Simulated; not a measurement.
CH5FOSi (`C[SiH](O)F`). The species carries charge 0 and has multiplicity 1.

Cartesian coordinates in Å:
```
C -0.527 0.107 -1.023
Si 0.243 -0.466 0.560
O 1.287 0.619 1.196
F -0.949 -0.738 1.594
H -1.212 -0.651 -1.412
H 0.240 0.294 -1.778
H -1.097 1.028 -0.878
H 1.014 -1.718 0.427
H 1.001 1.525 1.314
```

Question: What are the harmonic wavenumbers in cm⁻¹ at PBE0-D4/def2-TZVP (finite differences of forces, unscaled)? (Estimate.)

Answer: the program gave: 151, 195, 241, 301, 340, 666, 718, 752, 830, 840, 892, 921, 966, 1284, 1444, 1448, 2269, 3050, 3133, 3140, 3928.

Question: Is this a minimum?

Answer: Yes, all 21 modes are real.

Question: Give the ideal-gas thermochemistry at 298.15 K and 1 bar (rigid rotor, harmonic oscillator; point group C1, symmetry number 1).

Answer: Zero-point energy 164.5 kJ/mol; H(298) − E = 182.7 kJ/mol; entropy 314.7 J/(mol·K), of which translation 163.5, rotation 105.4, vibration 45.8; G(298) − E = 88.8 kJ/mol.

Wall-clock times of runs on this molecule (9 atoms): PBE0-D4/def2-TZVP relaxation, 22 s; PBE0-D4/def2-TZVP vibrational analysis, 1.8 min. They ran on 2 threads (processor not recorded). The program was a development build.
